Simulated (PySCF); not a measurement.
Identify the compound

The spectra below were simulated for a compound C4H11NSi2.

1H NMR (400 MHz, computed): δ 4.06 (d, 3H), 4.05 (d, 3H), 2.85 (m, 1H), 1.50 (d, 3H), 0.34 (m, 1H).

13C{1H} NMR (computed): δ 125.9 (C), 26.5 (CH), 25.4 (CH3), 7.7 (CH).

- PBE0/pcSseg-1 with gauge-including orbitals
- coordinates at the GFN2-xTB level
- code: PySCF 2.14
- one averaged value for each set of equivalent atoms, a single conformation, no solvent, non-relativistic Hamiltonian

Referencing at the same level of theory: 1H, 13C vs TMS.

Which candidate is it?
A. C[C@H](C#N)C([SiH3])[SiH3]
B. C=N/C(=C\[SiH3])C[SiH3]
C. CN(C)[SiH2]C#C[SiH3]
D. C=CC(=C)N([SiH3])[SiH3]
E. C=C/C=C\N([SiH3])[SiH3]

## Answers

A. 

The formula gives 2 degrees of unsaturation (no ring in the answer). 4 carbon signals for 4 carbons: no two carbons are equivalent. Carbon types of the structure: 1 × C, 2 × CH, 1 × CH3, leaving 6 H on heteroatoms. δC 125.9: nitrile carbon; typical of a nitrile. δC 26.5: sp3 CH α to a nitrile; saturated and bonded to C and H only. δC 25.4: methyl carbon; aliphatic region, no heteroatom directly attached. δC 7.7: sp3 CH bonded to 2 Si; an electropositive neighbour leaves it electron-rich and shielded. δH 0.34: hydrogen on an sp3 CH bonded to 2 Si; an electropositive neighbour shields it, as in TMS itself.

The others: C=C/C=C\N([SiH3])[SiH3] would give 6 signals for carbon-bound and other non-exchanging H, not 5; C=CC(=C)N([SiH3])[SiH3] would give 6 signals for carbon-bound and other non-exchanging H, not 5; C=N/C(=C\[SiH3])C[SiH3] would give 6 signals for carbon-bound and other non-exchanging H, not 5; CN(C)[SiH2]C#C[SiH3] would give 3 carbon signals, not 4.

Shifts are as computed. Against solution values, carbons near 30 ppm lie about +3 ppm off and those near 130 ppm about +5 ppm. Of 1211 compounds with measured shifts, 218 miss one by over three times the rms of a fit or turn the order of signals round; such compounds aren't used in these exercises. No couplings were computed; multiplicities are counted from neighbouring protons, with m where these are inequivalent, close in shift, in a saturated or five-membered ring or joined by F or P, and br s for small geminal =CH2 splittings.

Run times: 5 timed runs behind this (PBE0/pcSseg-1 NMR shielding; inputs of 18 atoms) took 26 to 70 s of wall time each (median 39 s), on one thread of various AMD EPYC and Intel Xeon processors (where recorded). Some hosts were shared, so the times are rough.
